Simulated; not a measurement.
Values are calculated unless marked as measured or tabulated.
Re, 75 electrons, occupied as [Xe] 4f14 5d5 6s2.

Code: a radial shooting solver on a logarithmic mesh with Libxc functionals. Model: Dirac Kohn-Sham, Wu-Cohen GGA, spin-unpolarised, spherical densities, point nucleus; open shells are shared between the two j in proportion to 2j + 1.

Energy parts (hartree):
total: -16716.6159
kinetic: 18908.8113
electron-nucleus: -41827.6110
Hartree: 6533.9262
exchange-correlation: -331.7424

Orbitals (lengths in bohr, moments of r in powers of bohr):
orbital  occ.  eigenvalue (hartree)      <r>      <r^2>
1s1/2       2             -2629.669  0.01803  0.0004478
2s1/2       2             -455.5999  0.07558   0.006817
2p1/2       2             -435.9465  0.06246   0.004859
2p3/2       4             -383.0281  0.07054   0.006057
3s1/2       2             -105.4650   0.1969    0.04448
3p1/2       2             -96.69448   0.1870    0.04076
3p3/2       4             -85.20332   0.2019    0.04731
3d3/2       4             -70.47249   0.1765    0.03659
3d5/2       6             -67.97846   0.1811    0.03839
4s1/2       2             -22.00122   0.4405     0.2193
4p1/2       2             -18.34313   0.4450     0.2256
4p3/2       4             -15.66040   0.4785     0.2605
4d3/2       4              -9.65566   0.4935     0.2823
4d5/2       6              -9.16015   0.5049     0.2953
5s1/2       2              -3.12668    1.036      1.207
5p1/2       2              -2.02028    1.137      1.465
5p3/2       4              -1.61549    1.240      1.745
4f5/2       6              -1.60267   0.5761     0.4128
4f7/2       8              -1.51034   0.5850     0.4261
6s1/2       2              -0.22045    3.050      10.63
5d3/2       2              -0.21824    1.881      4.291
5d5/2       3              -0.18582    1.971      4.735
6p1/2       0              -0.06174    4.283      21.69
6p3/2       0              -0.04183    4.900      28.55

The highest occupied level is 5d5/2 at -5.057 eV. The density falls to 0.001 e/bohr^3 at r = 4.67 bohr. Summed over all electrons, <r^2> = 67.88 bohr^2, which gives a Langevin (diamagnetic) susceptibility term of -53.8 x 10^-6 cm^3/mol.

The run behind this took 0.2 s (wall time) on one thread (processor not recorded).
